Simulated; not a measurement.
Hf, 72 electrons, occupied as [Xe] 4f14 5d2 6s2 (the NIST ground configuration).

All-electron calculation, scalar-relativistic Kohn-Sham, XLYP, spin-polarised, spherical densities, finite nucleus; open shells are filled with parallel spins first (spin-orbit coupling, left out, can overturn this in heavy ions); Fermi nuclear charge, rms radius 5.347 fm. Program: a radial shooting solver on a logarithmic mesh with Libxc functionals.

Energy parts (Ry):
total: -30155.9975
kinetic: 33031.9441
electron-nucleus: -74382.0227
Hartree: 11812.8324
exchange-correlation: -618.7513

Orbitals (lengths in bohr, moments of r in powers of bohr; <r^-3> diverges for s and p1/2; r(max) is where P^2 peaks):
orbital  occ.  eigenvalue (Ry)  <r^-3>      <r>   r(max)       <r^4>
1s down     1        -4797.723       -  0.01899  0.01190   6.621e-07
1s up       1        -4797.723       -  0.01899  0.01190   6.622e-07
2s up       1        -820.5366       -  0.08038  0.06807   0.0001007
2s down     1        -820.5327       -  0.08038  0.06807   0.0001007
2p up       3        -720.6537   17790  0.07172  0.05566  0.00007812
2p down     3        -720.6506   17790  0.07172  0.05566  0.00007812
3s up       1        -186.9298       -   0.2087   0.1921    0.003732
3s down     1        -186.9294       -   0.2087   0.1921    0.003732
3p up       3        -157.0796    3923   0.2085   0.1898    0.003986
3p down     3        -157.0790    3923   0.2085   0.1898    0.003986
3d up       5        -121.7011   510.1   0.1890   0.1546    0.003093
3d down     5        -121.6990   510.1   0.1890   0.1546    0.003093
4s up       1        -37.62459       -   0.4682   0.4373     0.08910
4s down     1        -37.62201       -   0.4682   0.4373     0.08910
4p up       3        -27.82856   900.2   0.4976   0.4581      0.1188
4p down     3        -27.82621   900.1   0.4976   0.4581      0.1188
4d up       5        -15.15965   99.24   0.5352   0.4709      0.1799
4d down     5        -15.15663   99.25   0.5351   0.4709      0.1796
5s up       1         -4.91809       -    1.137    1.016       3.158
5s down     1         -4.87705       -    1.133    1.014       3.117
5p up       3         -2.61700   117.7    1.347    1.161       6.723
5p down     3         -2.56070   119.3    1.341    1.157       6.630
4f up       7         -1.21338   15.51   0.6795   0.4544       1.008
4f down     7         -1.20283   15.58   0.6759   0.4543      0.9668
6s up       1         -0.38375       -    3.410    2.855       287.8
6s down     1         -0.33863       -    3.528    2.909       339.7
5d up       2         -0.21260   4.260    2.477    1.705       137.4
5d down     0         -0.14970   4.030    2.623    1.705       201.8
6p up       0         -0.10389   5.895    5.190    4.056        1792
6p down     0         -0.08487   4.751    5.541    4.301        2376

The highest occupied level is 5d up at -2.893 eV. The electron density at the nucleus is 1.283e+06 e/bohr^3 (large components only). The density falls to 0.001 e/bohr^3 at r = 4.98 bohr. The spin density at the nucleus is -0.220 e/bohr^3 (1s 0.000, 2s -0.337, 3s 0.123, 4s 0.346, 5s -5.792, 6s 5.439). For comparison, the ionisation energy in NIST's Atomic Spectra Database is 6.825 eV (measured). In exact Kohn-Sham theory the highest level is minus the ionisation energy, but local and semilocal functionals leave it too shallow, through self-interaction and a potential that decays too fast; potentials with the right tail come closer.

Timing: the calculation behind this took 0.37 s of wall time on one thread (processor not recorded).
